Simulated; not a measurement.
`Cl[SiH2][ZnH]` + `[OH][SnH3]` → `Cl[SiH2][O][SnH3]` + `[ZnH2]`  (cleavage of the Si–Zn bond)

Computed with an electronic-structure code on PBE0-D4/def2-TZVP structures; ΔE is electronic, products minus reactants. CBS: MP2 limit from def2 TZ/QZ plus the TZ coupled-cluster correction, frozen cores. def2 core potentials past Kr. For Sn outer-core shells are correlated without core-valence functions, which leaves a few kJ/mol of doubt a bond. Scalar relativity is left out up to krypton. Each species was taken in one conformer, which may not be the lowest.

| species | CCSD(T)/CBS(def2) energy (Eh) |
| --- | --- |
| `Cl[SiH2][ZnH]` | -2529.06736 |
| `[OH][SnH3]` | -291.59405 |
| `Cl[SiH2][O][SnH3]` | -1041.15877 |
| `[ZnH2]` | -1779.54550 |

(1) Work out ΔE.

Largest T1 diagnostic among the species: 0.016.

## Answers

(1) ΔE = (-1041.15877) + (-1779.54550) − (-2529.06736) − (-291.59405) = -0.04286 Eh = -112.5 kJ/mol.

The D4 term adds −8.6 kJ/mol with B3LYP and −4.7 kJ/mol with PBE0; it sums over pairs of atoms, weighted by their polarisabilities, and B3LYP, whose exchange is more repulsive, gets the larger term. In def2-TZVPP, CCSD(T) changes the Hartree–Fock value by +13.3 kJ/mol (the triples alone add +1.3 kJ/mol) and MP2 by +7.4 kJ/mol.

B3LYP here is the variant with VWN-RPA as its local correlation; programs differ in this.

Wall-clock times of runs on species here (3 to 9 atoms): PBE0-D4/def2-TZVPP single point (4 runs), 0.75 to 5.5 s each on 2 to 4 threads; CCSD(T)/def2-TZVPP single point (2 runs), 9 s to 4.1 min each on 4 threads. They ran on various AMD EPYC and Arm Neoverse processors (where recorded). Some hosts were shared, and the program was a development build.
